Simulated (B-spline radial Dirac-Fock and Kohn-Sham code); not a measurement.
Two-hole binding energies of Ac³⁺

System: the Ac³⁺ ion, [Xe] 4f14 5d10 6s2 6p6, inside a Watson sphere of charge -3 and radius 2 Å (a model of the Madelung potential; inside it an electron's potential energy is raised by 21.6 eV).

Level of theory: ΔSCF Dirac-Fock with Breit, self-energy and vacuum polarisation, finite nucleus, configuration average; a radial B-spline solver. U is the two-hole binding energy less the two single-hole energies, the effective repulsion of the holes after relaxation. Each two-hole energy is an average over J within one jj subconfiguration.

```csv
holes,E(a) (eV),E(b) (eV),E(ab) (eV),U (eV)
1s⁻¹ 2p3/2⁻¹,106761.0,15879.6,123071.4,430.9
1s⁻¹ 3p3/2⁻¹,106761.0,3931.8,110834.6,141.8
1s⁻¹ 3d3/2⁻¹,106761.0,3380.9,110279.4,137.5
2s⁻²,19861.6,19861.6,40026.5,303.4
2s⁻¹ 2p3/2⁻¹,19861.6,15879.6,36002.6,261.4
2s⁻¹ 3p1/2⁻¹,19861.6,4672.0,24666.5,133.0
2p1/2⁻¹ 3d3/2⁻¹,19091.3,3380.9,22604.4,132.2
3p1/2⁻¹ 3p3/2⁻¹,4672.0,3931.8,8690.2,86.4
3d3/2⁻¹ 3d5/2⁻¹,3380.9,3230.4,6711.2,99.9
4d5/2⁻²,654.5,654.5,1347.4,38.3
4f5/2⁻¹ 4f7/2⁻¹,325.8,317.2,683.0,40.0
4f7/2⁻²,317.2,317.2,?,?
5p3/2⁻²,184.7,184.7,390.7,21.2
5d3/2⁻¹ 5d5/2⁻¹,93.22,87.00,199.4,19.2
```

Question: Give the missing two-hole energy and U.

Answer: E(ab) = 673.4 eV and U = 39.0 eV.

Values without a named source are computed, but for edge energies of neutral atoms, which are taken from tables.
